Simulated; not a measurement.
Values are calculated unless marked as measured or tabulated.
Q: Excited configurations of Lr I: one electron is placed in a higher orbital outside [Rn] 5f14 7s2. The ground configuration is [Rn] 5f14 7s2 7p1. Level of theory: Dirac Kohn-Sham, PBE, spin-unpolarised, spherical densities, finite nucleus; open shells fill j = l - 1/2 first; Fermi nuclear charge, rms radius 5.95 fm (estimated from 0.836 A^(1/3) + 0.57 fm) (a radial shooting solver on a logarithmic mesh with Libxc functionals). Excitation = E - E(ground); binding = E(ion) - E, where the ion is the core of charge +1; n* = 1/sqrt(2 binding) in atomic units, and the quantum defect is n - n*.

| outer orbital | excitation (eV) | binding (eV) | n* | quantum defect | eigenvalue (eV) | <r> (bohr) |
|---|---|---|---|---|---|---|
| 6d3/2 | -0.175 | 4.889 | 1.668 | 4.332 | -1.550 | 3.122 |
| 6f5/2 | 3.790 | 0.924 | 3.838 | 2.162 | -0.429 | 16.91 |
| 7d3/2 | 3.205 | 1.509 | 3.002 | 3.998 | -0.721 | 11.26 |

Estimate the row for 7f5/2.

A: excitation (eV) 4.068; binding (eV) 0.647; n* 4.587; quantum defect 2.413; eigenvalue (eV) -0.367; <r> (bohr) 28.46. The Delta-SCF ionisation energy is 4.714 eV (NIST Atomic Spectra Database: 4.96 eV, measured). Self-interaction in the functional shifts the binding energies and quantum defects, so they are the method's values and not measured ones. Spin polarisation and multiplet splitting are left out, so open shells lie too high by an amount that depends on their filling. A negative excitation energy means that this level of theory puts the configuration below the NIST ground configuration.

Beside tabulated values, note that spin-unpolarised runs miss the spin-polarisation part of the exchange energy of open shells.

Timing: 6 timed runs behind this took 0.22 to 0.3 s of wall time each (median 0.25 s), on one thread (processor not recorded).
